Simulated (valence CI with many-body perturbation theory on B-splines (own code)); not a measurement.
## Questions on Fr LVII

Computed by relativistic CI+MBPT: three valence electrons over a frozen Dirac-Fock core [Ar] 3d10, radial functions for each j: 11 s, 11 p, 10 d, 8 f, 5 g, 2 h, with the one-electron correlation potential Σ1 (screened to all orders), the two-electron term Σ2, the three-electron term Σ3, Breit, model QED; selected single and double excitations, second order for the rest, scaled by the run's own slope (own B-spline code, finite nucleus).

No measured spectrum was set against this ion. As an estimate, large intervals hold to a few tenths of a per cent, small ones and those within an open d or f shell to about a per cent.

Levels are named by their leading jj configuration (3d3/2^4 stands for four electrons in 3d with j = 3/2), which in mixed levels can hold well under half, so a name can repeat and another be missing.

Rates and lifetimes use the calculated energies. Strong lines usually hold to 10 to 20 %, long lifetimes can be off by a factor of two.

**Question.** What is the ground level?

**Answer.** (4s^2 4p1/2) J=1/2, composition 100 % 4s²4p ²P°, g = 0.655.

**Question.** Where does the other parity begin?

**Answer.** At (4s 4p1/2^2) J=1/2, 1067.7 × 10³ cm⁻¹.

**Question.** How well does LS coupling describe the low levels?

**Answer.** Among the lowest 20 levels the leading LS term, summed over configurations, holds 66 % on average. For single configurations the figures are 65 % in LS and 98 % in jj coupling. Terms mix most in the J = 3/2 level at 4646.6 × 10³ cm⁻¹, where the leading one holds 32 %.

**Question.** What is the ionisation energy?

**Answer.** 3636.2 eV; NIST lists 3635 ± 5 eV (theoretical).

**Question.** Name the longest-lived excited levels whose lifetime is computed, and their main decay.

**Answer.** (4s 4p3/2 4d5/2) J=9/2 at 6664.5 × 10³ cm⁻¹ lives 16.7 ns, mostly by M1 to (4s 4p1/2 4d5/2) J=7/2; (4s^2 4p3/2) J=3/2 at 1883.5 × 10³ cm⁻¹ lives 7.46 ns, mostly by E1 to (4s 4p1/2^2) J=1/2.

The calculation behind this took 1.7 min on one thread of Arm Neoverse V1. The host was shared with other jobs.
